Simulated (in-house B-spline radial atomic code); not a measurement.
## Am34+: [Kr] 4d10 4f14 5s1

All numbers are computed (Dirac-Kohn-Sham BHandHLYP, spherical fractional occupations; Fermi nucleus of rms radius 5.9048 fm) with a B-spline radial code for spherical atoms, not measured.

Z_r = [3n² - l(l+1)]/(2<r>); Z_e = n√(-2ε); the last column is Slater's effective charge. Values are occupation-weighted means over j. An effective charge above Z reflects the relativistic contraction of the inner shells.

```csv
shell,electrons,ε (eV),<r> (bohr),Z_r,Z_e,Slater
1s,2,-126590,0.01302,115.24,96.46,94.70
2s,2,-24897,0.05376,111.60,85.55,90.85
2p,6,-21077,0.05042,99.17,78.72,90.85
3s,2,-7160.3,0.1399,96.49,68.82,83.75
3p,6,-6081.3,0.1438,86.93,63.42,83.75
3d,10,-5012.2,0.1325,79.23,57.58,73.85
4s,2,-2612,0.301,79.73,55.42,67.25
4p,6,-2247,0.3214,71.57,51.40,67.25
4d,10,-1843.8,0.3323,63.20,46.57,55.85
4f,14,-1453.9,0.3199,56.26,41.35,44.45
5s,1,-1254,0.5746,65.26,48.00,39.80
```

The least bound orbital is 5s1/2 at -1254 eV, and it is also the most diffuse (<r> = 0.5746 bohr).

Spin-orbit splittings of the orbital energies (j = l + 1/2 above j = l - 1/2 when positive): 2p 4502 eV, 3p 1055 eV, 3d 210 eV, 4p 288.1 eV, 4d 53.57 eV, 4f 14.68 eV.

For the 1s electron the small component carries 13.7 % of the norm, the zero-frequency Breit interaction raises the level by 570.5 eV, self-energy by 399.6 eV, and vacuum polarisation lowers it by 104.5 eV.

Caution: exact exchange at fractional occupations of open shells leaves self-interaction of up to several eV.

Timing: the run behind this took 1.6 s on one thread (processor not recorded).
